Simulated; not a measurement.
Reactions of CH$_{2}$BClS$_{2}$ (`S=CB(S)Cl`).

Computed with an electronic-structure code on PBE0-D4/def2-TZVP structures; ΔE is electronic, products minus reactants. CBS: MP2 limit from def2 TZ/QZ plus the TZ coupled-cluster correction, frozen cores. This one scheme is used for every species, atoms too. DFT in def2-TZVPP. Open shells (•) are unrestricted, without spin–orbit coupling. Spin–orbit coupling would lower the free atoms: a little for B, C, Cl, S. Bonds to Br, Ge are less sure, by a few kJ/mol each and by 10 to 20 or more in all where they break to atoms, as the def2 sets lack core-valence functions. Scalar relativity is left out up to krypton. One conformer a species, not always the lowest.

```json
{"reaction": "`S=CB(S)Cl` + `[OH][GeH2][CH2]Cl` → `S=CBS` + `[OH][GeH]([Cl])[CH2]Cl`", "PBE-D4 (kJ/mol)": "-12", "B2PLYP (kJ/mol)": "-14", "r2SCAN-D4 (kJ/mol)": "-13", "CCSD(T)/CBS(def2) (kJ/mol)": "-12"}
{"reaction": "`S=CB(S)Cl` → B• + C• + Cl• + 2 H• + 2 S•", "PBE-D4 (kJ/mol)": "2627", "B2PLYP (kJ/mol)": "2485", "r2SCAN-D4 (kJ/mol)": "2559", "CCSD(T)/CBS(def2) (kJ/mol)": "2511"}
{"reaction": "`S=CB(S)Cl` + `N[SiH3]` → `[SiH3]NC=S` + `SBCl`", "PBE-D4 (kJ/mol)": "-31", "B2PLYP (kJ/mol)": "-27", "r2SCAN-D4 (kJ/mol)": "-33", "CCSD(T)/CBS(def2) (kJ/mol)": "-15"}
{"reaction": "`S=CB(S)Cl` + `C=COC(C)C` → `CC(C)OB(S)Cl` + `C=CC=S`", "PBE-D4 (kJ/mol)": "-167", "B2PLYP (kJ/mol)": "-180", "r2SCAN-D4 (kJ/mol)": "-178", "CCSD(T)/CBS(def2) (kJ/mol)": "-177"}
{"reaction": "`S=CB(S)Cl` + H₂O → `OB(Cl)C=S` + H₂S", "PBE-D4 (kJ/mol)": "-63", "B2PLYP (kJ/mol)": "-76", "r2SCAN-D4 (kJ/mol)": "-71", "CCSD(T)/CBS(def2) (kJ/mol)": "-68"}
{"reaction": "`S=CB(S)Cl` + H₂ → `S=CBS` + HCl", "PBE-D4 (kJ/mol)": "57", "B2PLYP (kJ/mol)": "51", "r2SCAN-D4 (kJ/mol)": "59", "CCSD(T)/CBS(def2) (kJ/mol)": "52"}
{"reaction": "`S=CB(S)Cl` + `O[SiH3]` → `[SiH3]OB(S)Cl` + `C=S`", "PBE-D4 (kJ/mol)": "-99", "B2PLYP (kJ/mol)": "-113", "r2SCAN-D4 (kJ/mol)": "-109", "CCSD(T)/CBS(def2) (kJ/mol)": "-110"}
{"reaction": "`S=CB(S)Cl` + H–F → `FB(S)Cl` + `C=S`", "PBE-D4 (kJ/mol)": "-109", "B2PLYP (kJ/mol)": "-125", "r2SCAN-D4 (kJ/mol)": "-121", "CCSD(T)/CBS(def2) (kJ/mol)": "-111"}
{"reaction": "`S=CB(S)Cl` + H₂O → `OB(S)Cl` + `C=S`", "PBE-D4 (kJ/mol)": "-103", "B2PLYP (kJ/mol)": "-118", "r2SCAN-D4 (kJ/mol)": "-114", "CCSD(T)/CBS(def2) (kJ/mol)": "-108"}
{"reaction": "`S=CB(S)Cl` + HBr → `SB(Cl)Br` + `C=S`", "PBE-D4 (kJ/mol)": "-53", "B2PLYP (kJ/mol)": "-58", "r2SCAN-D4 (kJ/mol)": "-56", "CCSD(T)/CBS(def2) (kJ/mol)": "-58"}
```

Largest T1 diagnostic: 0.017, for `S=CBS`.

Wall-clock times of runs on species here (2 to 16 atoms): PBE-D4/def2-TZVPP single point (23 runs), 0.1 to 3.7 s each on 2 to 4 threads, plus one NVIDIA H100 GPU for 2 of the runs; r2SCAN-D4/def2-TZVPP single point (23 runs), 0.2 to 8 s each on 2 to 4 threads, plus one NVIDIA H100 GPU for 2 of the runs; CCSD(T)/def2-TZVPP single point (23 runs), 0.1 s to 5.1 min each on 2 to 4 threads, plus one NVIDIA H100 GPU for 3 of the runs; PBE0-D4/def2-TZVP vibrational analysis (20 runs), 0.15 s to 2.6 min each on 2 to 4 threads, plus one NVIDIA H100 GPU for one of the runs. They ran on various AMD EPYC and Arm Neoverse processors (where recorded). Some hosts and some GPUs were shared, so the times are rough. The program was a development build.
